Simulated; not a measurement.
Isomers of C15H15Cl3MoN3 (quartet), relaxed with PBE-D4/def2-SVP; total energies from the program at PBE0-D4/def2-TZVP.

```
isomer                     description  energy (Eh)
     A  fac-MoCl3(py)3 (C₁₅H₁₅Cl₃MoN₃)  -2192.91406
     B  mer-MoCl3(py)3 (C15H15Cl3MoN3)  -2192.93230
```

In the def2 sets Mo takes a core potential; there is no spin–orbit coupling. Single mean-field runs in def2-TZVP are fitted with def2-universal-jkfit.

Task: Work out the relative energies (1 Eh = 2625.5 kJ/mol) and the Boltzmann populations at 500 K from electronic energies alone (R = 8.314 J/mol/K).

Result: ΔE: A 47.9, B 0.0 kJ/mol. RT = 4.16 kJ/mol. Factors exp(−ΔE/RT): A 9.99e-06, B 1; sum 1.000. Populations: A 0.0 %, B 100.0 %. Zero-point energy, vibrational entropy and symmetry numbers are left out and can shift these; an error of 4 kJ/mol changes a ratio by a factor of 2.6. Over the other density-functional and correlated levels in def2 sets, the gap between B and A ranges from 39 to 57 kJ/mol.

Cost: of two timed runs behind this (PBE0-D4/def2-TZVP single point; inputs of 37 atoms), the shorter took 8.5 s of wall time and the longer 11 s, on one NVIDIA H100 GPU, with 4 threads of AMD EPYC 7R13. The hosts and some GPUs were shared, so the times are rough. The program was a development build.
